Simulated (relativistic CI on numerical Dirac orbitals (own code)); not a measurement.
## Energy levels of Pa⁵¹⁺

These numbers are calculated, not measured: Dirac-Coulomb-Breit CI, separate exchange-only KLI orbitals for each configuration, model QED (radiative potential, 1s self-energy scaled to tabulated hydrogen-like ionisation energies), unscaled Slater integrals (own radial code, finite nucleus).

Configuration list (outside the closed core [Ar] 3d10): 4s²4p⁶4d⁴, 4s²4p⁶4d³4f, 4s²4p⁵4d⁵, 4s²4p⁵4d⁴4f, 4s4p⁶4d⁵, 4s4p⁶4d⁴4f, 4s²4p⁶4d³5s, 4s²4p⁶4d²4f5s, 4s²4p⁶4d³5p, 4s²4p⁶4d³5d, 4s²4p⁵4d⁴5s, 4p⁶4d⁵4f, 4s²4p⁶4d³5f, 4s4p⁶4d³4f5s, 4s²4p⁶4d²5s5p, 4s²4p⁶4d³6s, 4s²4p⁶4d³6p, 4p⁶4d⁵5p, 4p⁶4d⁶, 4p⁵4d⁷, 4p⁵4d⁶4f, 4s²4p⁶4d²5s², 4s²4p⁶4d4f5s², 4s²4p⁵4d²4f5s², 4s4p⁶4d²4f5s². Double excitations out of closed p, d and f shells are left out; levels of such configurations are missing from the list, as are those of other unlisted configurations, and high levels can miss mixing partners. These lack a partner that the ground configuration has and come out too high: 4s²4p⁵4d⁴5s.

The lowest level is 4s²4p⁶4d⁴ ³P0, with 60 % of that term; Hund's rules for 4s²4p⁶4d⁴ give ⁵D with J = 0, of which the calculation keeps J, while another term leads.

| No. | Configuration | Term | J | E (eV) | % | Next component (%) | Lifetime (s) |
| --- | --- | --- | --- | --- | --- | --- | --- |
| 1 | 4s²4p⁶4d⁴ | ³P | 0 | 0.000 | 60 | 24 ⁵D |  |
| 2 | 4s²4p⁶4d⁴ | ⁵D | 1 | 49.346 | 55 | 44 ³P | 6.68e-07 |
| 3 | 4s²4p⁶4d⁴ | ³F | 4 | 56.199 | 27 | 25 ¹G |  |
| 4 | 4s²4p⁶4d⁴ | ⁵D | 2 | 58.169 | 27 | 19 ³D | 1.62e-04 |
| 5 | 4s²4p⁶4d⁴ | ³F | 3 | 59.713 | 31 | 20 ³G | 5.45e-03 |
| 6 | 4s²4p⁶4d⁴ | ⁵D | 2 | 103.702 | 57 | 14 ³P | 3.96e-07 |
| 7 | 4s²4p⁶4d⁴ | ⁵D | 0 | 103.855 | 67 | 23 ¹S | 2.93e-07 |
| 8 | 4s²4p⁶4d⁴ | ³H | 4 | 105.519 | 40 | 33 ⁵D | 6.60e-07 |
| 9 | 4s²4p⁶4d⁴ | ⁵D | 3 | 106.348 | 48 | 28 ³G | 6.67e-07 |
| 10 | 4s²4p⁶4d⁴ | ³H | 5 | 108.518 | 66 | 34 ³G | 1.36e-06 |
| 11 | 4s²4p⁶4d⁴ | ¹I | 6 | 110.340 | 55 | 44 ³H | 2.56e-03 |
| 12 | 4s²4p⁶4d⁴ | ³D | 1 | 111.609 | 45 | 38 ³P | 7.15e-07 |
| 13 | 4s²4p⁶4d⁴ | ³F | 3 | 112.980 | 45 | 21 ³G | 1.04e-06 |
| 14 | 4s²4p⁶4d⁴ | ³G | 4 | 113.676 | 51 | 41 ¹G | 3.39e-06 |
| 15 | 4s²4p⁶4d⁴ | ³F | 2 | 114.737 | 34 | 28 ³P | 2.22e-06 |
| 16 | 4s²4p⁶4d⁴ | ³F | 2 | 122.287 | 52 | 29 ³P | 5.86e-07 |
| 17 | 4s²4p⁶4d⁴ | ³F | 4 | 124.494 | 64 | 29 ¹G | 2.14e-06 |
| 18 | 4s²4p⁶4d⁴ | ¹D | 2 | 132.040 | 49 | 24 ³P | 1.01e-05 |
| 19 | 4s²4p⁶4d⁴ | ¹S | 0 | 142.132 | 52 | 47 ³P | 2.00e-06 |
| 20 | 4s²4p⁶4d⁴ | ⁵D | 4 | 160.204 | 42 | 23 ³H | 3.25e-07 |
| 21 | 4s²4p⁶4d⁴ | ³F | 3 | 160.920 | 39 | 35 ⁵D | 2.92e-07 |
| 22 | 4s²4p⁶4d⁴ | ³D | 1 | 163.973 | 45 | 29 ³P | 2.39e-07 |
| 23 | 4s²4p⁶4d⁴ | ³G | 5 | 164.526 | 66 | 34 ³H | 5.83e-07 |
| 24 | 4s²4p⁶4d⁴ | ³H | 6 | 164.876 | 55 | 44 ¹I | 7.03e-07 |
| 25 | 4s²4p⁶4d⁴ | ³F | 2 | 169.404 | 45 | 36 ³P | 3.76e-07 |
| 26 | 4s²4p⁶4d⁴ | ³D | 3 | 170.328 | 36 | 30 ¹F | 4.99e-07 |
| 27 | 4s²4p⁶4d⁴ | ¹S | 0 | 174.191 | 68 | 26 ³P | 6.40e-07 |
| 28 | 4s²4p⁶4d⁴ | ³P | 1 | 178.742 | 87 | 10 ³D | 4.12e-07 |
| 29 | 4s²4p⁶4d⁴ | ³F | 3 | 178.771 | 63 | 32 ¹F | 5.74e-07 |
| 30 | 4s²4p⁶4d⁴ | ¹G | 4 | 179.312 | 62 | 24 ³F | 5.38e-07 |
| 31 | 4s²4p⁶4d⁴ | ¹D | 2 | 181.109 | 54 | 27 ³P | 5.80e-07 |
| 32 | 4s²4p⁶4d⁴ | ³F | 4 | 220.957 | 45 | 20 ¹G | 2.35e-07 |
| 33 | 4s²4p⁶4d⁴ | ¹D | 2 | 226.424 | 30 | 25 ³P | 2.29e-07 |
| 34 | 4s²4p⁶4d⁴ | ³P | 0 | 240.826 | 56 | 40 ¹S | 1.93e-07 |
| 35 | 4p⁵4d⁵(4P) | ⁵D° | 4 | 281.839 | 28 | 28 ³F° | 7.38e-11 |
| 36 | 4p⁵4d⁵(2D) | ³P° | 2 | 285.606 | 23 | 18 ³D° | 6.95e-11 |
| 37 | 4p⁵4d⁵(2D) | ³D° | 3 | 292.250 | 29 | 19 ⁵P° | 6.98e-11 |
| 38 | 4p⁵4d⁵(2F) | ³D° | 1 | 298.093 | 28 | 13 ³P° | 2.92e-12 |
| 39 | 4d³(2D)4f | ³H° | 4 | 320.525 | 39 | 30 ⁵I° | 1.16e-09 |
| 40 | 4d³(2D)4f | ³F° | 2 | 323.520 | 36 | 17 ³D° | 7.84e-10 |
| 41 | 4p⁵4d⁵(6S) | ⁷P° | 4 | 328.419 | 36 | 18 ⁵D° | 7.48e-11 |
| 42 | 4d³(2D)4f | ³G° | 3 | 329.567 | 36 | 24 ⁵H° | 7.61e-10 |
| 43 | 4p⁵4d⁵(6S) | ⁵P° | 2 | 331.984 | 13 | 10 ⁵S° | 4.93e-11 |
| 44 | 4s²4p⁵4d⁵ | ⁵P° | 3 | 333.265 | 21 | 19 ³F° | 5.48e-11 |
| 45 | 4p⁵4d⁵(4D) | ⁵F° | 5 | 334.161 | 33 | 28 ⁵G° | 6.25e-11 |

Energies count from the lowest computed level; ° marks odd parity; lifetimes are radiative, by E1, M1, E2, M2, E3 decay to levels of this space only; some are left blank where a channel outside the calculation adds to the decay or the decay crosses a small, uncertain gap. Percentages are summed over parent terms; the parents shown are those of the largest component, closed shells are left out there.

The mean weight of the leading LS term, summed over parents, in these 45 levels is 45 %, and that of the leading jj configuration (from the same eigenvectors) 96 %, so jj coupling describes them better and the LS labels are nominal.

At this charge energies of transitions that change n are usually good to better than 1 %, and those within a shell (Δn = 0) to a few per cent.

LS names give the leading component of a level, which can be under half, so a name can repeat, a term be missing and a line seem to break the LS rules.

Time and hardware: the calculation behind this needed 21 s of wall time on one thread of Arm Neoverse N1. The host was shared, so the time is rough.
